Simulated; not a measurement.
Reactions of Ge3H14Si3 (`[SiH3][GeH2][SiH2][GeH2][SiH2][GeH3]`).

Computed with an electronic-structure code on PBE0-D4/def2-TZVP structures; ΔE is electronic, products minus reactants. CCSD(T)/CBS is the MP2 limit (def2-TZVPP, def2-QZVPP) plus CCSD(T) − MP2 in def2-TZVPP, frozen cores. This one scheme is used for every species. Functionals use def2-TZVPP. For Br, Ge outer-core shells are correlated without core-valence functions, which leaves a few kJ/mol of doubt a bond. Scalar relativity is left out up to krypton. One conformer a species, not always the lowest.

```
                                                                                                                                                         reaction  CCSD/CBS(def2) (kJ/mol)  PBE0-D4 (kJ/mol)  ωB97M-V (kJ/mol)  r2SCAN-D4 (kJ/mol)  CCSD(T)/CBS(def2) (kJ/mol)
`[SiH3][GeH2][SiH2][GeH2][SiH2][GeH3]` + `[SiH3][SiH2][SiH2][SiH2][SiH2][SiH3]` → `[SiH3][SiH2][SiH2][SiH2][GeH2][SiH3]` + `[SiH3][SiH2][SiH2][GeH2][SiH2][GeH3]`                        0                 0                 0                   0                           0
                                                `[SiH3][GeH2][SiH2][GeH2][SiH2][GeH3]` + `[SiH3][GeH3]` → `[SiH3][GeH2][SiH2][SiH2][GeH3]` + `[GeH3][SiH2][GeH3]`                       18                15                19                  14                          19
            `[SiH3][GeH2][SiH2][GeH2][SiH2][GeH3]` + `[SiH3][SiH2][SiH2][SiH2][GeH3]` → `[SiH3][GeH2][SiH2][SiH2][GeH3]` + `[SiH3][SiH2][SiH2][GeH2][SiH2][GeH3]`                        0                 1                 1                   1                           0
                                                                `[SiH3][GeH2][SiH2][GeH2][SiH2][GeH3]` + SiH₄ → `[SiH3][SiH2][GeH2][SiH2][GeH3]` + `[SiH3][GeH3]`                       24                21                25                  20                          26
                                        `[SiH3][GeH2][SiH2][GeH2][SiH2][GeH3]` + `[Cl][GeH2][GeH3]` → `[GeH3][SiH2][GeH2][SiH2][GeH2][GeH3]` + `[SiH3][GeH2][Cl]`                       -1                 0                -1                   0                          -1
                                                                                  `[SiH3][GeH2][SiH2][GeH2][SiH2][GeH3]` → `[GeH3][SiH2][SiH2][SiH2][GeH2][GeH3]`                       16                10                16                  12                          16
                                                `[SiH3][GeH2][SiH2][GeH2][SiH2][GeH3]` + `[SiH3][GeH3]` → `[GeH3][SiH2][GeH2][SiH2][GeH3]` + `[SiH3][GeH2][SiH3]`                        2                 3                 3                   2                           3
                                                    `[SiH3][GeH2][SiH2][GeH2][SiH2][GeH3]` + `C[S][GeH3]` → `C[S][GeH2][SiH3]` + `[GeH3][SiH2][GeH2][SiH2][GeH3]`                        5                 6                 6                   5                           6
                                   `[SiH3][GeH2][SiH2][GeH2][SiH2][GeH3]` + `[NH2][Al]([NH2])[F]` → `[NH2][Al]([F])[NH][SiH3]` + `[GeH3][SiH2][GeH2][SiH2][GeH3]`                      -33               -21               -34                 -29                         -30
                                                        `[SiH3][GeH2][SiH2][GeH2][SiH2][GeH3]` + `C=C(N)Br` → `C=C(Br)N[SiH3]` + `[GeH3][SiH2][GeH2][SiH2][GeH3]`                      -26               -13               -26                 -20                         -24
```

Largest T1 diagnostic: 0.014, for `[SiH3][SiH2][SiH2][SiH2][SiH2][SiH3]`.

Wall-clock times of runs on species here (5 to 20 atoms): PBE0-D4/def2-TZVPP single point (22 runs), 0.45 to 7 s each on 2 to 6 threads, plus one NVIDIA H100 GPU for 10 of the runs; B97M-V/def2-TZVPP single point (19 runs), 2 to 20 s each on 2 to 6 threads, plus one NVIDIA H100 GPU for 10 of the runs; wB97M-V/def2-TZVPP single point (22 runs), 2.2 to 27 s each on 2 to 6 threads, plus one NVIDIA H100 GPU for 10 of the runs; CCSD(T)/def2-QZVPP single point (2 runs), 12 to 22 s each on 2 threads, plus one NVIDIA H100 GPU for one of the runs; PBE0-D4/def2-TZVP relaxation (22 runs), 2 to 91 s each on 2 to 6 threads, plus one NVIDIA H100 GPU for 10 of the runs; PBE0-D4/def2-TZVP vibrational analysis (9 runs), 9 s to 3.4 min each on 2 to 4 threads. They ran on various AMD EPYC, Arm Neoverse and Intel Xeon processors (where recorded). Some hosts and some GPUs were shared, so the times are rough. The program was a development build.
